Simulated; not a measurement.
Spin states of CoH, started linear. Each multiplicity (1, 3, 5) was relaxed separately from this start (or a copy with other small noise):

```xyz
2

Co    -0.0401     0.0363    -0.8255
H      0.0401    -0.0363     0.8255
```

Charge 0. Energies are electronic, without zero-point terms. Only these multiplicities were tried. The multiplicity alone is fixed; the spatial state is the one that the search reached.

Results with CAM-B3LYP/def2-TZVP (unrestricted):

```csv
state,ΔE (kcal/mol),<S²>,point group,bonding,Hessian
broken-symmetry M_S = 0 state,16.9,1.00,C∞v,same bonds,minimum
triplet,0.0,2.05,C∞v,same bonds,minimum
quintet,25.3,6.00,C∞v,same bonds,minimum
```

- broken-symmetry M_S = 0 state: Distances (Å): Co1–H2 1.515.
- triplet: Distances (Å): Co1–H2 1.518.
- quintet: Bonds (Å): Co1–H2 1.631.

broken-symmetry M_S = 0 state: With <S²> = 1.00, this M_S = 0 solution mixes singlet and triplet and is not a pure singlet.
